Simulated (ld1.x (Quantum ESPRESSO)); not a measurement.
# Th (Z = 90): ultrasoft pseudisation with PBEsol, non-relativistic reference atom.

- Element: Th (Z = 90)
- Generator: ld1.x (Quantum ESPRESSO) 7.5
- Type: ultrasoft
- Functional: PBEsol
- Relativity: non-relativistic
- Frozen core: [Xe] 4f14 5d10
- Valence charge: 12
- Reference configuration: 5f0 6s2 6p6 6d2 7s0.5 7p0 (charge +1.5)
- Partial waves: 6s (bound): rcut 2.15, rcutus 2.25 bohr; 7s (bound): rcut 2.15, rcutus 2.25 bohr; 6p (bound): rcut 3.35, rcutus 3.80 bohr; 7p (bound, empty): rcut 3.35, rcutus 3.80 bohr; 6d (bound): rcut 2.90, rcutus 3.90 bohr; 6d channel at 1.25 Ry: rcut 2.90, rcutus 3.90 bohr; 5f (bound, empty): rcut 1.30, rcutus 1.45 bohr; 5f channel at 0.3 Ry: rcut 1.30, rcutus 1.45 bohr
- Local potential: all-electron potential smoothed inside 2.65 bohr (lloc = -1)
- Core correction: a·sin(br)/r model core inside 0.85 bohr
- Augmentation charge: PSQ, inside the norm-conserving radii

All-electron outer shells of the reference configuration (PBEsol, non-relativistic, ld1.x):

```json
{"shell": "5p", "level (eV)": "-187.82", "outermost node (bohr)": "0.44", "outermost maximum (bohr)": "0.77"}
{"shell": "5d", "level (eV)": "-107.26", "outermost node (bohr)": "0.45", "outermost maximum (bohr)": "0.83"}
{"shell": "6s", "level (eV)": "-44.79", "outermost node (bohr)": "0.92", "outermost maximum (bohr)": "1.59"}
{"shell": "6p", "level (eV)": "-31.56", "outermost node (bohr)": "0.97", "outermost maximum (bohr)": "1.73"}
{"shell": "5f", "level (eV)": "-19.18", "outermost node (bohr)": "0.45", "outermost maximum (bohr)": "1.06"}
{"shell": "6d", "level (eV)": "-12.82", "outermost node (bohr)": "1.11", "outermost maximum (bohr)": "2.25"}
{"shell": "7s", "level (eV)": "-10.44", "outermost node (bohr)": "2.03", "outermost maximum (bohr)": "3.72"}
{"shell": "7p", "level (eV)": "-7.56", "outermost node (bohr)": "2.29", "outermost maximum (bohr)": "4.37"}
```

Q: Does the generator finish with these settings?

A: Yes, a potential is produced and its reference levels are reproduced.

Q: Estimate the cutoffs (Ry, on a coarse ladder) from which the occupation-weighted sum of valence levels, in a spherical-Bessel basis at the reference potential, stays within 10 and 1 mRy of its value at 400 Ry.

A: 8 Ry and 12 Ry. The cutoffs count occupied waves only; the empty 5f level needs 60 Ry at the loose tolerance.

Q: What does a ghost test show?

A: No extra level below or beside the all-electron valence levels (s, p, d, f tested).

Q: Is the overlap operator S = 1 + Σ q|β⟩⟨β| positive definite (Bessel basis up to 400 Ry)?

A: Yes: its lowest eigenvalue is 0.28 (s channel).

Q: Which valence shell sets the plane-wave cutoff?

A: 6s: its level needs 10 Ry to come within 1 mRy, against 8 Ry for 7s.

Its largest configuration-test error is +13 meV (5f1 6s2 6p6 6d2 7s0 7p0). Test run stopped at test 6 of 7 (problems with find_qi).

Run time: the run behind this took 2.7 s of wall time on one thread (processor not recorded).
